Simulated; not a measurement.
`BC(F)F` + `C[SiH3]` → `BC(F)C[SiH3]` + H–F at 500 K and 1 bar (formal exchange of groups at a C–F bond).

Program: an electronic-structure code. Geometries: PBE0-D4/def2-TZVP. ΔE: electronic, gas phase. CBS: MP2 limit from def2 TZ/QZ plus the TZ coupled-cluster correction, frozen cores. This one scheme is used for every species. One conformer a species, not always the lowest.

| species | CCSD(T)/CBS energy (Eh) | H − E (kJ/mol) | S (J/(mol·K)) |
| --- | --- | --- | --- |
| `BC(F)F` | -264.18920 | 142.1 | 330.5 |
| `C[SiH3]` | -330.73916 | 189.7 | 296.8 |
| `BC(F)C[SiH3]` | -494.54718 | 296.0 | 426.3 |
| H–F | -100.39570 | 39.4 | 188.7 |

H − E and S are ideal-gas, rigid-rotor, harmonic terms from PBE0-D4/def2-TZVP, for one conformer and one mirror image of each species. 1 Eh = 2625.50 kJ/mol, R = 8.31446 J/(mol·K).

Task: By hand: ΔE, ΔH, ΔS and ΔG.

Result: ΔE = (-494.54718) + (-100.39570) − (-264.18920) − (-330.73916) = -0.01452 Eh = -38.1 kJ/mol. Δ(H − E) = 296.0 + 39.4 − 142.1 − 189.7 = 3.6, so ΔH = -34.5 kJ/mol. ΔS = 426.3 + 188.7 − 330.5 − 296.8 = -12.3 J/(mol·K). ΔG = -34.5 − 500 × (-12.3)/1000 = -28.4 kJ/mol.

Task: By hand: the equilibrium constant, and the temperature at which ΔG would vanish if ΔH and ΔS stayed fixed.

Result: log₁₀ K = −ΔG/(RT ln 10) = 3.0. ΔG = 0 at ΔH/ΔS = 2805 K, far beyond where these terms or the molecules hold.

The number of gas molecules stays the same, so ΔS is small and ΔH decides. A doubt of 5 kJ/mol in ΔE shifts log₁₀ K by 0.5 here. Other conformers and mirror images would add mixing entropy, several J/(mol·K) or more a flexible species. Modes under 60 cm⁻¹, often nearly free rotors, make the harmonic entropy too high. These are equilibria of isolated gas molecules and say nothing of rates. Largest T1 diagnostic: 0.012 (customary marks: 0.02 for closed shells, 0.045 for open ones).

Wall-clock times of runs on species here (2 to 13 atoms): PBE0-D4/def2-TZVP relaxation (4 runs), 0.76 to 96 s each; PBE0-D4/def2-TZVP vibrational analysis (4 runs), 1.2 s to 5.4 min each. They ran on 2 to 4 threads of Arm Neoverse V1 or Arm Neoverse V2 (where recorded). Some hosts were shared, and the program was a development build.
